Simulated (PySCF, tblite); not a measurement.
Isomers of C6H5FOS. Calculated harmonic vibrations of the isolated species, GFN2-xTB (tblite), most abundant isotopes, no scaling. Errors from tens to a few hundred cm⁻¹ against measured bands are possible. One conformer each.

Electronic energies: PBE0/pcSseg-1 single points on the GFN2-xTB geometries (PySCF, gas phase).

```
                  SMILES  electronic energy, lowest = 0 (kJ/mol)
        Cc1ccc(C(=O)F)s1                                     0.0
          Cc1ccsc1C(=O)F                                     1.2
C#C[C@@H]1CS[C@H](F)C1=O                                   280.5
```

Question: How do GFN2-xTB zero-point energies change the relative energies?

Answer: 
| SMILES | ZPE (kJ/mol) | of it from modes above 1550 cm⁻¹ | electronic (kJ/mol) | with ZPE, lowest = 0 (kJ/mol) | lowest mode (cm⁻¹) | rings |
| --- | --- | --- | --- | --- | --- | --- |
| Cc1ccc(C(=O)F)s1 | 245.9 | 102.7 | 0.0 | 0.0 | 56 | 1 |
| Cc1ccsc1C(=O)F | 246.0 | 102.9 | 1.2 | 1.2 | 37 | 1 |
| C#C[C@@H]1CS[C@H](F)C1=O | 241.9 | 116.1 | 280.5 | 276.5 | 16 | 1 |

The zero-point energies span 4.1 kJ/mol, from `C#C[C@@H]1CS[C@H](F)C1=O` to `Cc1ccsc1C(=O)F`. The order is unchanged.

Question: And how do the electronic energies of GFN2-xTB itself compare?

Answer: `Cc1ccc(C(=O)F)s1` 2.1; `Cc1ccsc1C(=O)F` 0.0; `C#C[C@@H]1CS[C@H](F)C1=O` 220.1 kJ/mol, lowest = 0. Against the energies above, taken from the same isomer `Cc1ccc(C(=O)F)s1`, the largest difference is 62.5 kJ/mol.

Wall-clock times with 14 atoms in the input, where recorded: PBE0/pcSseg-1 NMR shielding in PySCF (3 runs), 28 to 73 s each. They ran on one thread of Arm Neoverse V1 (where recorded). Each time covers all that its run computed. Some hosts were shared, so the times are rough.
